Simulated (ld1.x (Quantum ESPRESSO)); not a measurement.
Pseudopotential generation for zinc (Zn): ultrasoft, PBE, scalar-relativistic.

The input file (ld1.x (Quantum ESPRESSO) 7.5):

```
&input
   title='Zn', zed=30., rel=1, dft='PBE', iswitch=3,
   config='[Ar] 3d10 4s2 4p0',
   nld=3, rlderiv=1.35, eminld=-11.0, emaxld=5.0, deld=0.04
 /
 &inputp
   pseudotype=3, tm=.true., lloc=-1, rcloc=0.75,
   nlcc=.true.,
   which_augfun='PSQ', rmatch_augfun=0.80,
   file_pseudopw='Zn.UPF', file_wfcaegen='ae.wfc', file_wfcncgen='nc.wfc', file_beta='beta', file_chi='chi', file_wfcusgen='us.wfc'
 /
6
3S  1  0   2.00   0.00  0.90  1.00  0.0
4S  2  0   2.00   0.00  0.90  1.00  0.0
3P  2  1   6.00   0.00  1.00  1.20  0.0
4P  3  1   0.00   0.00  1.00  1.20  0.0
3D  3  2  10.00   0.00  0.90  1.25  0.0
3D  3  2   0.00   3.35  0.90  1.25  0.0
 &test
   configts(1)='3s2 3p6 3d10 4s2 4p0'
 /
```

Command:

```bash
ld1.x < Zn.in > Zn.out
```

The program printed (shortened: banner, matrices, multipoles, cross overlaps and the repeated all-electron block are left out):

```
Program LD1 v.7.5
     --------------------------- All-electron run ----------------------------

     Zn
     scalar relativistic calculation

     atomic number is 30.00
     dft =PBE   lsd =0 sic =0 latt =0  beta=0.20 tr2=1.0E-14
     Exchange-correlation= PBE
                           (   1   4   3   4   0   0   0)
     mesh =1201 r(mesh) =  99.36527 a.u. xmin = -7.00 dx = 0.01250
     1 Ry =  13.60569312 eV, c = 137.03599908

     n l     nl                  e(Ry)          e(Ha)          e(eV)
     1 0     1S 1( 2.00)      -700.1289      -350.0645     -9525.7391
     2 0     2S 1( 2.00)       -85.1358       -42.5679     -1158.3320
     2 1     2P 1( 6.00)       -73.7947       -36.8974     -1004.0284
     3 0     3S 1( 2.00)        -9.4984        -4.7492      -129.2320
     3 1     3P 1( 6.00)        -6.1299        -3.0650       -83.4022
     3 2     3D 1(10.00)        -0.7453        -0.3726       -10.1401
     4 0     4S 1( 2.00)        -0.4394        -0.2197        -5.9784
     4 1     4P 1( 0.00)        -0.0820        -0.0410        -1.1157

     final scf error:  2.0E-15 reached in  27 iterations

     Etot =   -3592.040867 Ry,   -1796.020433 Ha,  -48872.205716 eV

     Ekin =    3649.231452 Ry,    1824.615726 Ha,   49650.323265 eV
     Encl =   -8655.752198 Ry,   -4327.876099 Ha, -117767.508157 eV
     Eh   =    1557.506062 Ry,     778.753031 Ha,   21190.949512 eV
     Exc  =    -143.026182 Ry,     -71.513091 Ha,   -1945.970336 eV

     normalization and overlap integrals

     s(1S/1S) =  1.000000  <r> =   0.0503  <r2> =    0.0034  r(max) =   0.0329
     s(2S/2S) =  1.000000  <r> =   0.2262  <r2> =    0.0604  r(max) =   0.1894
     s(2P/2P) =  1.000000  <r> =   0.1983  <r2> =    0.0482  r(max) =   0.1513
     s(3S/3S) =  1.000000  <r> =   0.6810  <r2> =    0.5360  r(max) =   0.5908
     s(3P/3P) =  1.000000  <r> =   0.7133  <r2> =    0.6015  r(max) =   0.5908
     s(3D/3D) =  1.000000  <r> =   0.9115  <r2> =    1.1324  r(max) =   0.5691
     s(4S/4S) =  1.000000  <r> =   2.6547  <r2> =    8.2934  r(max) =   2.0882
     s(4P/4P) =  1.000000  <r> =   4.3426  <r2> =   23.2889  r(max) =   3.0765

     ------------------------ End of All-electron run ------------------------

     --------------------- Generating US pseudopotential ---------------------

      Generating local potential from pseudized AE potential:
      Matching radius rcloc =   0.7500

      Local pseudo, rcloc= 0.759 Estimated cut-off energy=    43.12 Ry

      Computing core charge for nlcc:

       r > 0.31 : true rho core
       r < 0.31 : rho core = a sin(br)/r    a=  87.43  b=   8.42

      Integrated core pseudo-charge :   4.46
      Wfc-us  3S rcutus= 0.999  Estimated cut-off energy=    52.62 Ry
      Wfc-us  4S rcutus= 0.999  Estimated cut-off energy=   102.18 Ry
      Wfc-us  3P rcutus= 1.190  Estimated cut-off energy=    59.58 Ry
      Wfc-us  4P rcutus= 1.190  Estimated cut-off energy=   111.30 Ry
      Wfc-us  3D rcutus= 1.251  Estimated cut-off energy=    74.25 Ry
      Wfc-us  3D rcutus= 1.251  Estimated cut-off energy=   135.01 Ry

     Q pseudized with Bessel functions
     Expected ecutrho=     601.1662 due to l1=  2   l2=  2

     ------------------- End of pseudopotential generation -------------------

     Computing logarithmic derivative in   1.35672
     Computing logarithmic derivative in   1.35672
     Computing the partial wave expansion
     R is outside the sphere for l=    0 j= 0.00
     R is outside the sphere for l=    0 j= 0.00
     R is outside the sphere for l=    1 j= 0.00
     R is outside the sphere for l=    1 j= 0.00
     R is outside the sphere for l=    2 j= 0.00
     R is outside the sphere for l=    2 j= 0.00

     ---------------------- Testing the pseudopotential ----------------------

     Zn
     scalar relativistic calculation

     atomic number is 30.00   valence charge is 20.00
     dft =PBE   lsd =0 sic =0 latt =0  beta=0.20 tr2=1.0E-14
     mesh =1201 r(mesh) =  99.36527 xmin = -7.00 dx = 0.01250

     n l     nl             e AE (Ry)        e PS (Ry)    De AE-PS (Ry)
     1 0     3S   1( 2.00)       -9.49837       -9.49829       -0.00008
     2 1     3P   1( 6.00)       -6.12995       -6.12988       -0.00007
     3 2     3D   1(10.00)       -0.74529       -0.74523       -0.00006
     2 0     4S   1( 2.00)       -0.43941       -0.43938       -0.00002
     3 1     4P   1( 0.00)       -0.08200       -0.08199       -0.00001

     eps = 4.5E-16  iter =  6

     Etot =   -3592.040867 Ry,   -1796.020433 Ha,  -48872.205716 eV
     Etotps =  -473.421266 Ry,    -236.710633 Ha,   -6441.224459 eV

     Ekin =     114.708640 Ry,      57.354320 Ha,    1560.690554 eV
     Encl =   -1079.608656 Ry,    -539.804328 Ha,  -14688.824066 eV
     Ehrt =     400.773049 Ry,     200.386524 Ha,    5452.795114 eV
     Ecxc =     -65.311218 Ry,     -32.655609 Ha,    -888.604385 eV
     (Ecc =     -20.169207 Ry,     -10.084603 Ha,    -274.416036 eV)
     Epseu=     156.016919 Ry,      78.008460 Ha,    2122.718324 eV

     ---------------------- End of pseudopotential test ----------------------
```

The ghost test of this file was not conclusive. Its overlap operator is not positive definite in a basis up to 400 Ry (lowest eigenvalue p -0.64, d -0.07), so the file is unfit for use: the generalised eigenproblem breaks down once the basis is large enough, and its test numbers describe a broken file.

Generation and configuration tests took about 2.2 s on one core of a shared server CPU.

Transferability test of the new file with ld1.x, input:

```
&input
   title='Zn', zed=30., rel=1, dft='PBE', iswitch=2,
   config='[Ar] 3d10 4s2 4p0'
 /
 &test
   file_pseudo='Zn.UPF', nconf=8,
   configts(1)='3s2 3p6 3d10 4s2 4p0',
   configts(2)='3s2 3p6 3d10 4s1 4p0',
   configts(3)='3s2 3p6 3d10 4s0 4p0',
   configts(4)='3s2 3p6 3d9 4s0 4p0',
   configts(5)='3s2 3p6 3d9 4s2 4p1',
   configts(6)='3s2 3p6 3d10 4s0 4p1',
   configts(7)='3s2 3p6 3d9 4s2 4p0',
   configts(8)='3s1 3p6 3d10 4s2 4p0'
 /
```

```bash
ld1.x < Zn.test.in > Zn.test.out
```

Pseudopotential blocks of its output, shortened (energy terms left out):

```
     ---------------------- Testing the pseudopotential ----------------------

     n l     nl             e AE (Ry)        e PS (Ry)    De AE-PS (Ry)
     1 0     3S   1( 2.00)       -9.49837       -9.49829       -0.00008
     2 1     3P   1( 6.00)       -6.12995       -6.12988       -0.00007
     3 2     3D   1(10.00)       -0.74529       -0.74523       -0.00006
     2 0     4S   1( 2.00)       -0.43941       -0.43938       -0.00002
     3 1     4P   1( 0.00)       -0.08200       -0.08199       -0.00001

     eps = 4.5E-16  iter =  6

     Etot =   -3592.040867 Ry,   -1796.020433 Ha,  -48872.205716 eV
     Etotps =  -473.421266 Ry,    -236.710633 Ha,   -6441.224459 eV

     ---------------------- End of pseudopotential test ----------------------

          ---------------------- Testing the pseudopotential ----------------------

     n l     nl             e AE (Ry)        e PS (Ry)    De AE-PS (Ry)
     1 0     3S   1( 2.00)      -10.20896      -10.20894       -0.00002
     2 1     3P   1( 6.00)       -6.84159       -6.84153       -0.00006
     3 2     3D   1(10.00)       -1.45234       -1.45263        0.00029
     2 0     4S   1( 1.00)       -1.02881       -1.02869       -0.00011
     3 1     4P   1( 0.00)       -0.57164       -0.57158       -0.00006

     eps = 2.2E-15  iter = 13

     Etot =   -3591.314101 Ry,   -1795.657050 Ha,  -48862.317563 eV
     Etotps =  -472.694489 Ry,    -236.347245 Ha,   -6431.336160 eV
     dEtot_ae =       0.726766 Ry
     dEtot_ps =       0.726777 Ry,   Delta E=      -0.000011 Ry

     ---------------------- End of pseudopotential test ----------------------

          ---------------------- Testing the pseudopotential ----------------------

     n l     nl             e AE (Ry)        e PS (Ry)    De AE-PS (Ry)
     1 0     3S   1( 2.00)      -11.03312      -11.03338        0.00027
     2 1     3P   1( 6.00)       -7.66650       -7.66665        0.00015
     3 2     3D   1(10.00)       -2.26787       -2.26871        0.00084
     2 0     4S   1( 0.00)       -1.69262       -1.69237       -0.00025
     3 1     4P   1( 0.00)       -1.15083       -1.15068       -0.00015

     eps = 1.5E-15  iter = 10

     Etot =   -3589.958585 Ry,   -1794.979293 Ha,  -48843.874834 eV
     Etotps =  -471.339021 Ry,    -235.669510 Ha,   -6412.894070 eV
     dEtot_ae =       2.082281 Ry
     dEtot_ps =       2.082245 Ry,   Delta E=       0.000036 Ry

     ---------------------- End of pseudopotential test ----------------------

          ---------------------- Testing the pseudopotential ----------------------

     n l     nl             e AE (Ry)        e PS (Ry)    De AE-PS (Ry)
     1 0     3S   1( 2.00)      -12.57409      -12.57583        0.00174
     2 1     3P   1( 6.00)       -9.19206       -9.19391        0.00185
     3 2     3D   1( 9.00)       -3.72772       -3.72501       -0.00271
     2 0     4S   1( 0.00)       -2.61361       -2.61390        0.00029
     3 1     4P   1( 0.00)       -1.95828       -1.95921        0.00094

     eps = 5.0E-15  iter = 12

     Etot =   -3586.979404 Ry,   -1793.489702 Ha,  -48803.341013 eV
     Etotps =  -468.360074 Ry,    -234.180037 Ha,   -6372.363435 eV
     dEtot_ae =       5.061462 Ry
     dEtot_ps =       5.061192 Ry,   Delta E=       0.000270 Ry

     ---------------------- End of pseudopotential test ----------------------

          ---------------------- Testing the pseudopotential ----------------------

     n l     nl             e AE (Ry)        e PS (Ry)    De AE-PS (Ry)
     1 0     3S   1( 2.00)      -10.15994      -10.16128        0.00134
     2 1     3P   1( 6.00)       -6.77861       -6.78035        0.00174
     3 2     3D   1( 9.00)       -1.33743       -1.33394       -0.00349
     2 0     4S   1( 2.00)       -0.63629       -0.63647        0.00018
     3 1     4P   1( 1.00)       -0.19071       -0.19065       -0.00005

     eps = 8.7E-15  iter = 13

     Etot =   -3591.140966 Ry,   -1795.570483 Ha,  -48859.961944 eV
     Etotps =  -472.522609 Ry,    -236.261305 Ha,   -6428.997616 eV
     dEtot_ae =       0.899901 Ry
     dEtot_ps =       0.898656 Ry,   Delta E=       0.001244 Ry

     ---------------------- End of pseudopotential test ----------------------

          ---------------------- Testing the pseudopotential ----------------------

     n l     nl             e AE (Ry)        e PS (Ry)    De AE-PS (Ry)
     1 0     3S   1( 2.00)      -10.34465      -10.34540        0.00075
     2 1     3P   1( 6.00)       -6.97744       -6.97815        0.00071
     3 2     3D   1(10.00)       -1.58374       -1.58440        0.00066
     2 0     4S   1( 0.00)       -1.11084       -1.11070       -0.00015
     3 1     4P   1( 1.00)       -0.63824       -0.63812       -0.00012

     eps = 9.8E-15  iter = 14

     Etot =   -3590.849298 Ry,   -1795.424649 Ha,  -48855.993599 eV
     Etotps =  -472.229693 Ry,    -236.114846 Ha,   -6425.012285 eV
     dEtot_ae =       1.191569 Ry
     dEtot_ps =       1.191573 Ry,   Delta E=      -0.000004 Ry

     ---------------------- End of pseudopotential test ----------------------

          ---------------------- Testing the pseudopotential ----------------------

     n l     nl             e AE (Ry)        e PS (Ry)    De AE-PS (Ry)
     1 0     3S   1( 2.00)      -10.75763      -10.75870        0.00107
     2 1     3P   1( 6.00)       -7.37658       -7.37801        0.00143
     3 2     3D   1( 9.00)       -1.93404       -1.93072       -0.00332
     2 0     4S   1( 2.00)       -1.16804       -1.16831        0.00027
     3 1     4P   1( 0.00)       -0.65977       -0.65986        0.00009

     eps = 9.2E-15  iter = 10

     Etot =   -3590.725187 Ry,   -1795.362593 Ha,  -48854.304978 eV
     Etotps =  -472.106778 Ry,    -236.053389 Ha,   -6423.339944 eV
     dEtot_ae =       1.315680 Ry
     dEtot_ps =       1.314488 Ry,   Delta E=       0.001192 Ry

     ---------------------- End of pseudopotential test ----------------------

          ---------------------- Testing the pseudopotential ----------------------

     n l     nl             e AE (Ry)        e PS (Ry)    De AE-PS (Ry)
     1 0     3S   1( 1.00)      -10.84800      -10.85795        0.00995  !
     2 1     3P   1( 6.00)       -7.46566       -7.47369        0.00803  !
     3 2     3D   1(10.00)       -2.00586       -2.00824        0.00238
     2 0     4S   1( 2.00)       -1.17466       -1.17485        0.00019
     3 1     4P   1( 0.00)       -0.66209       -0.66156       -0.00053

     eps = 2.9E-16  iter = 12

     Etot =   -3581.894532 Ry,   -1790.947266 Ha,  -48734.157799 eV
     Etotps =  -463.267868 Ry,    -231.633934 Ha,   -6303.080447 eV
     dEtot_ae =      10.146335 Ry
     dEtot_ps =      10.153398 Ry,   Delta E=      -0.007063 Ry

     ---------------------- End of pseudopotential test ----------------------
```
